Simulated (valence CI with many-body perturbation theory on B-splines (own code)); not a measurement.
## Og¹⁵⁺: E2, M1 decay

Level of theory: relativistic CI+MBPT: three valence electrons over a frozen Dirac-Fock core [Rn] 5f14, radial functions for each j: 9 s, 9 p, 10 d, 8 f, 5 g, 3 h, 1 i, with the one-electron correlation potential Σ1 (screened to all orders), the two-electron term Σ2, the three-electron term Σ3, Breit, model QED; selected single and double excitations, second order for the rest (own B-spline code, finite nucleus).

No measured levels were compared; by estimate terms of the open shell hold to 2 to 4 % of their energy, and close levels can change places. Core correlation moves these levels by up to 12000 cm⁻¹, and in measured spectra 5 to 20 % of such shifts remained as error; rates that hang on mixing are uncertain with them. The list stops below the first excitations out of the core. The start configuration was taken from a lighter ion of the sequence.

Lines 51 to 100 of 119 in falling wavelength, among levels below 51.850 eV, chosen from the decays that carry over 1 % of a level's rate. Wavelengths and rates use the calculated energies, so an error of 3000 cm⁻¹ moves a line at 100.8 nm by 3 % and its rate by three times that or more. Electric multipoles are in the length gauge, E1 and E2 with the static RPA response of the core. S is in atomic units (e²a₀⁴ for E2 and M2, e²a₀⁶ for E3), for M1 in squared Bohr magnetons. Weak lines are less certain than strong ones. Lines between different terms over intervals too small for the method are left out, as are lines whose strength nearly cancels. The highest levels of a list are the least certain.

Levels are named by their leading jj configuration (3d3/2^4 stands for four electrons in 3d with j = 3/2), which in mixed levels can hold well under half, so a name can repeat and another be missing. Letters in brackets count levels of one name in rising energy.

```tsv
λ vac (nm)	Upper	Lower	Type	A (s⁻¹)	S (a.u.)
100.8	(6d5/2^3) J=5/2	(6d3/2 6d5/2^2) J=3/2 [a]	M1	5.71e+03	1.30e+00
97.44	(6d3/2 6d5/2^2) J=5/2 [b]	(6d3/2^2 6d5/2) J=5/2 [a]	M1	2.82e+02	5.81e-02
96.37	(6d3/2 6d5/2^2) J=7/2 [b]	(6d3/2^2 6d5/2) J=5/2 [a]	M1	2.70e+02	7.17e-02
94.66	(6d3/2^2 6d5/2) J=5/2 [b]	(6d3/2^3) J=3/2	M1	6.52e+02	1.23e-01
94.66	(6d3/2^2 6d5/2) J=5/2 [b]	(6d3/2^3) J=3/2	E2	6.03e+01	2.46e-01
91.06	(6d5/2^3) J=5/2	(6d3/2 6d5/2^2) J=7/2 [a]	M1	3.06e+03	5.13e-01
88.03	(6d3/2 6d5/2^2) J=3/2 [b]	(6d3/2^2 6d5/2) J=1/2	M1	1.38e+02	1.39e-02
87.94	(6d3/2 6d5/2^2) J=3/2 [b]	(6d3/2^2 6d5/2) J=7/2	E2	2.60e+02	4.88e-01
83.53	(6d3/2 6d5/2^2) J=3/2 [b]	(6d3/2^2 6d5/2) J=3/2	M1	9.88e+02	8.54e-02
79.20	(6d3/2 6d5/2^2) J=3/2 [b]	(6d3/2^2 6d5/2) J=5/2 [a]	M1	1.74e+03	1.28e-01
59.37	(6d3/2 6d5/2^2) J=5/2 [b]	(6d3/2^3) J=3/2	E2	1.56e+02	6.15e-02
47.21	(6d3/2 6d5/2 7s) J=7/2 [a]	(6d3/2 6d5/2^2) J=11/2	E2	4.94e+03	8.27e-01
45.76	(6d3/2 6d5/2 7s) J=5/2 [a]	(6d3/2 6d5/2^2) J=5/2 [a]	E2	9.02e+03	9.70e-01
45.59	(6d3/2 6d5/2 7s) J=5/2 [b]	(6d3/2 6d5/2^2) J=7/2 [b]	E2	8.68e+03	9.15e-01
45.59	(6d3/2^2 7s) J=3/2	(6d3/2^2 6d5/2) J=1/2	E2	1.04e+04	7.32e-01
45.56	(6d3/2^2 7s) J=3/2	(6d3/2^2 6d5/2) J=7/2	E2	1.40e+04	9.79e-01
45.42	(6d3/2 6d5/2 7s) J=9/2	(6d3/2 6d5/2^2) J=7/2 [b]	E2	5.50e+03	9.50e-01
45.36	(6d3/2 6d5/2 7s) J=5/2 [b]	(6d3/2 6d5/2^2) J=5/2 [b]	E2	5.54e+03	5.69e-01
45.13	(6d3/2 6d5/2 7s) J=5/2 [a]	(6d3/2 6d5/2^2) J=1/2	E2	4.56e+03	4.58e-01
44.91	(6d3/2^2 7s) J=1/2	(6d3/2^2 6d5/2) J=5/2 [b]	E2	6.14e+04	2.00e+00
44.75	(6d3/2 6d5/2 7s) J=7/2 [a]	(6d3/2 6d5/2^2) J=9/2	E2	2.08e+04	2.66e+00
44.69	(6d3/2 6d5/2 7s) J=5/2 [a]	(6d3/2 6d5/2^2) J=3/2 [a]	E2	1.22e+04	1.16e+00
44.35	(6d3/2^2 7s) J=3/2	(6d3/2^2 6d5/2) J=3/2	E2	2.26e+04	1.39e+00
44.31	(6d3/2 6d5/2 7s) J=3/2 [a]	(6d3/2 6d5/2^2) J=5/2 [a]	E2	3.50e+04	2.13e+00
44.19	(6d3/2^2 7s) J=5/2	(6d3/2^2 6d5/2) J=9/2	E2	4.35e+04	3.92e+00
44.06	(6d3/2^2 7s) J=5/2	(6d3/2^2 6d5/2) J=7/2	E2	2.36e+04	2.10e+00
43.71	(6d3/2 6d5/2 7s) J=3/2 [a]	(6d3/2 6d5/2^2) J=1/2	E2	5.67e+03	3.23e-01
43.59	(6d3/2 6d5/2 7s) J=7/2 [a]	(6d3/2 6d5/2^2) J=7/2 [a]	E2	1.67e+04	1.88e+00
43.59	(6d3/2 6d5/2 7s) J=9/2	(6d3/2 6d5/2^2) J=11/2	E2	3.69e+04	5.18e+00
43.30	(6d3/2 6d5/2 7s) J=3/2 [a]	(6d3/2 6d5/2^2) J=3/2 [a]	E2	5.92e+03	3.22e-01
43.10	(6d3/2^2 7s) J=3/2	(6d3/2^2 6d5/2) J=5/2 [a]	E2	3.03e+04	1.61e+00
42.93	(6d3/2^2 7s) J=5/2	(6d3/2^2 6d5/2) J=3/2	E2	4.25e+03	3.32e-01
42.67	(6d3/2 6d5/2 7s) J=5/2 [a]	(6d3/2 6d5/2^2) J=7/2 [a]	E2	4.05e+04	3.07e+00
42.45	(6d3/2 6d5/2 7s) J=5/2 [b]	(6d3/2 6d5/2^2) J=3/2 [a]	E2	1.30e+04	9.63e-01
41.75	(6d3/2^2 7s) J=5/2	(6d3/2^2 6d5/2) J=5/2 [a]	E2	1.56e+04	1.06e+00
41.63	(6d3/2 6d5/2 7s) J=5/2 [b]	(6d3/2 6d5/2^2) J=9/2	E2	5.91e+04	3.96e+00
41.49	(6d3/2 6d5/2 7s) J=9/2	(6d3/2 6d5/2^2) J=9/2	E2	1.49e+04	1.64e+00
41.40	(6d3/2 6d5/2 7s) J=3/2 [a]	(6d3/2 6d5/2^2) J=7/2 [a]	E2	4.85e+03	2.11e-01
40.63	(6d3/2 6d5/2 7s) J=5/2 [b]	(6d3/2 6d5/2^2) J=7/2 [a]	E2	5.02e+03	2.97e-01
38.10	(6d3/2^2 7s) J=1/2	(6d3/2^2 6d5/2) J=5/2 [a]	E2	2.65e+04	3.79e-01
37.52	(6d3/2 6d5/2 7s) J=7/2 [a]	(6d3/2^2 6d5/2) J=5/2 [b]	E2	4.38e+03	2.32e-01
36.83	(6d3/2 6d5/2 7s) J=5/2 [a]	(6d3/2^2 6d5/2) J=5/2 [b]	E2	2.24e+03	8.13e-02
35.88	(6d3/2 6d5/2 7s) J=3/2 [a]	(6d3/2^2 6d5/2) J=5/2 [b]	E2	1.69e+04	3.58e-01
35.30	(6d3/2 6d5/2 7s) J=5/2 [b]	(6d3/2^2 6d5/2) J=5/2 [b]	E2	2.23e+04	6.55e-01
35.20	(6d3/2 6d5/2 7s) J=9/2	(6d3/2^2 6d5/2) J=5/2 [b]	E2	3.62e+04	1.75e+00
34.12	(6d3/2 6d5/2 7s) J=7/2 [a]	(6d3/2^2 6d5/2) J=9/2	E2	1.14e+04	3.77e-01
34.04	(6d3/2 6d5/2 7s) J=7/2 [a]	(6d3/2^2 6d5/2) J=7/2	E2	2.92e+04	9.51e-01
33.58	(6d3/2^2 7s) J=3/2	(6d3/2^3) J=3/2	E2	5.09e+04	7.75e-01
33.55	(6d3/2 6d5/2 7s) J=5/2 [a]	(6d3/2^2 6d5/2) J=9/2	E2	7.97e+04	1.81e+00
33.48	(6d3/2 6d5/2 7s) J=5/2 [a]	(6d3/2^2 6d5/2) J=1/2	E2	1.60e+04	3.60e-01
```

The run behind this took 2 min of wall time on one thread of Arm Neoverse V1. The host was shared, so the time is rough.
